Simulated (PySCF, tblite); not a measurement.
Isomers of C7H12N (doublet state), one GFN2-xTB conformer each. Single-point energies are computed at B3LYP/pcH-1 (PySCF, gas phase, no added dispersion term), electronic only. GFN2-xTB treats the open shell by occupation alone, and not every SCF solution was tested for stability.

```csv
SMILES,GFN2-xTB relative energy (kJ/mol)
[H]/[C]=C(/CN)CCC=C,239.2
[CH2][C@@H](CN)C(=C)C=C,196.5
C=CCCC(=C)[CH]N,79.6
C[N][C@@H]1CC[C@@H]2C[C@@H]21,0.0
C=C[C@@H]1[N]C[C@@H]1CC,106.3
C/C=[C]\[C@@H]1CCN1C,129.0
[CH]1CC[C@@H]1N1CCC1,82.6
[CH2]N[C@@H]1CC[C@@H]2C[C@@H]21,7.8
```

Conformers: `[H]/[C:1]=[C:2](/[CH2:3][NH2:4])[CH2:5][CH2:6][CH:7]=[CH2:8]` (doublet state) with C1–C2–C3–N4 -106°, C2–C3–N4–H 180° and 62°, C1–C2–C5–C6 102°, C2–C5–C6–C7 178°, C5–C6–C7–C8 122°; `[CH2:1][C@@H:2]([CH2:3][NH2:4])[C:5](=[CH2:6])[CH:7]=[CH2:8]` (doublet state) with H–C1–C2–C3 -32° and 153°, C1–C2–C3–N4 -67°, C2–C3–N4–H 57° and -61°, C1–C2–C5–C6 -25°, C2–C5–C7–C8 -1°; `[CH2:1]=[CH:2][CH2:3][CH2:4][C:5](=[CH2:6])[CH:7][NH2:8]` (doublet state) with C1–C2–C3–C4 -120°, C2–C3–C4–C5 -179°, C3–C4–C5–C6 -92°, C4–C5–C7–N8 178°; `[CH3:1][N:2][C@@H:3]1[CH2:4][CH2:5][C@@H:6]2[CH2:7][C@H:8]12` (doublet state) with C1–N2–C3–C4 -144°, N2–C3–C4–C5 -146°, C3–C4–C5–C6 28°, C4–C5–C6–C7 48°, C5–C6–C7–C8 -97°; `[CH2:1]=[CH:2][C@@H:3]1[N:4][CH2:5][C@@H:6]1[CH2:7][CH3:8]` (doublet state) with C1–C2–C3–N4 -3°, C5–C6–C7–C8 72°; `[CH3:1]/[CH:2]=[C:3]\[C@@H:4]1[CH2:5][CH2:6][N:7]1[CH3:8]` (doublet state) with C2–C3–C4–C5 99°, C3–C4–C5–C6 -133°, C4–C5–C6–N7 14°, C5–C6–N7–C8 -137°, C3–C4–N7–C6 135°; `[CH:1]1[CH2:2][CH2:3][C@@H:4]1[N:5]1[CH2:6][CH2:7][CH2:8]1` (doublet state) with C3–C4–N5–C6 -162°, C4–C1–C2–C3 3°, C1–C2–C3–C4 -3°, C2–C3–C4–N5 121°, C4–N5–C6–C7 -139°; `[CH2:1][NH:2][C@@H:3]1[CH2:4][CH2:5][C@@H:6]2[CH2:7][C@H:8]12` (doublet state) with H–C1–N2–C3 176° and -39°, C1–N2–C3–C4 -73°, N2–C3–C4–C5 -149°, C3–C4–C5–C6 27°, C4–C5–C6–C7 48°, C5–C6–C7–C8 -97°.

Question: What does B3LYP/pcH-1 give for the same structures?

Answer: 
```
                         SMILES  B3LYP/pcH-1 E (Eh)  B3LYP/pcH-1 (kJ/mol)  GFN2-xTB (kJ/mol)  point group
                C=CCCC(=C)[CH]N          -328.67696                   0.0               79.6           C1
[CH2]N[C@@H]1CC[C@@H]2C[C@@H]21          -328.65796                  49.9                7.8           C1
  C[N][C@@H]1CC[C@@H]2C[C@@H]21          -328.65249                  64.3                0.0           C1
        [CH2][C@@H](CN)C(=C)C=C          -328.63959                  98.1              196.5           C1
        C=C[C@@H]1[N]C[C@@H]1CC          -328.63425                 112.1              106.3           C1
            [H]/[C]=C(/CN)CCC=C          -328.61891                 152.4              239.2           C1
           C/C=[C]\[C@@H]1CCN1C          -328.61312                 167.6              129.0           C1
           [CH]1CC[C@@H]1N1CCC1          -328.60962                 176.8               82.6           C1
```

GFN2-xTB puts C[N][C@@H]1CC[C@@H]2C[C@@H]21 lowest instead; measured from each level's own lowest isomer, the values differ by up to 98.4 kJ/mol ([CH2][C@@H](CN)C(=C)C=C: 196.5 against 98.1). As drawn, the lowest has an N–H bond, which the highest lacks; the highest has a four-membered ring, which the lowest lacks. Neighbours under 21 kJ/mol apart ([CH2]N[C@@H]1CC[C@@H]2C[C@@H]21 and C[N][C@@H]1CC[C@@H]2C[C@@H]21; [CH2][C@@H](CN)C(=C)C=C and C=C[C@@H]1[N]C[C@@H]1CC; [H]/[C]=C(/CN)CCC=C and C/C=[C]\[C@@H]1CCN1C; C/C=[C]\[C@@H]1CCN1C and [CH]1CC[C@@H]1N1CCC1) can change places with a better method, another conformer or zero-point energy.

Question: What happens when harmonic zero-point energies from GFN2-xTB frequencies are added?

Answer: 
| SMILES | ZPE (kJ/mol) | electronic (kJ/mol) | with ZPE (kJ/mol) |
| --- | --- | --- | --- |
| C=CCCC(=C)[CH]N | 446.1 | 0.0 | 0.0 |
| [CH2]N[C@@H]1CC[C@@H]2C[C@@H]21 | 458.0 | 49.9 | 61.8 |
| C[N][C@@H]1CC[C@@H]2C[C@@H]21 | 455.6 | 64.3 | 73.7 |
| [CH2][C@@H](CN)C(=C)C=C | 442.0 | 98.1 | 94.1 |
| C=C[C@@H]1[N]C[C@@H]1CC | 449.5 | 112.1 | 115.5 |
| [H]/[C]=C(/CN)CCC=C | 446.5 | 152.4 | 152.8 |
| C/C=[C]\[C@@H]1CCN1C | 448.9 | 167.6 | 170.4 |
| [CH]1CC[C@@H]1N1CCC1 | 452.2 | 176.8 | 182.8 |

The zero-point energies span 16.0 kJ/mol. The order is unchanged.

Wall times with 20 atoms in the input: PySCF (8 runs), 97 s to 1.9 min each. They ran on one thread of Arm Neoverse V1 or Arm Neoverse V2. Each time covers all that its run computed. The hosts were shared, so the times are rough.
